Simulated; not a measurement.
Results of a calculation; reference values are marked as such.
Ar3+, configuration [Ne] 3s1.75 3p3 4f0.25 (fractional occupations, a model configuration).

Level of theory: scalar-relativistic Kohn-Sham, exchange-only PBE, spin-polarised, spherical densities, finite nucleus; open shells are filled with parallel spins first; Fermi nuclear charge, rms radius 3.4274 fm (a radial shooting solver on a logarithmic mesh with Libxc functionals).

Energy parts (Ry):
| part | energy |
|---|---|
| total | -1050.20715 |
| kinetic | 1056.94552 |
| electron-nucleus | -2455.21314 |
| Hartree | 405.85851 |
| exchange | -57.79803 |

Orbitals (lengths in bohr, moments of r in powers of bohr; <r^-3> diverges for s and p1/2):
| orbital | occ. | eigenvalue (Ry) | <1/r> | <r^2> | <r> | <r^-3> |
|---|---|---|---|---|---|---|
| 1s up | 1 | -233.2289 | 17.69 | 0.009888 | 0.08573 | - |
| 1s down | 1 | -233.1647 | 17.70 | 0.009884 | 0.08571 | - |
| 2s up | 1 | -25.50794 | 3.558 | 0.2031 | 0.4137 | - |
| 2s down | 1 | -25.44137 | 3.558 | 0.2024 | 0.4132 | - |
| 2p up | 3 | -20.61124 | 3.461 | 0.1755 | 0.3758 | 127.6 |
| 2p down | 3 | -20.52280 | 3.461 | 0.1749 | 0.3754 | 127.5 |
| 3s up | 1 | -5.07570 | 1.089 | 1.868 | 1.278 | - |
| 3s down | 0.75 | -4.60838 | 1.083 | 1.922 | 1.293 | - |
| 3p up | 3 | -3.91343 | 0.9878 | 2.193 | 1.375 | 14.72 |
| 3p down | 0 | -3.46753 | 0.9712 | 2.318 | 1.408 | 14.36 |
| 3d up | 0 | -2.25361 | 0.7628 | 3.149 | 1.621 | 1.022 |
| 3d down | 0 | -1.88118 | 0.7269 | 3.652 | 1.735 | 0.9483 |
| 4s up | 0 | -1.72279 | 0.4399 | 10.62 | 3.076 | - |
| 4f up | 0.25 | -0.76217 | 0.2511 | 23.79 | 4.587 | 0.02699 |

The highest occupied level is 4f up at -10.370 eV. The configuration is held as typed, so some empty levels lie below it. The density falls to 0.001 e/bohr^3 at r = 3.10 bohr. The electron density at the nucleus is 4358 e/bohr^3 (large components only).

The run behind this took 0.14 s of wall time on one thread (processor not recorded).
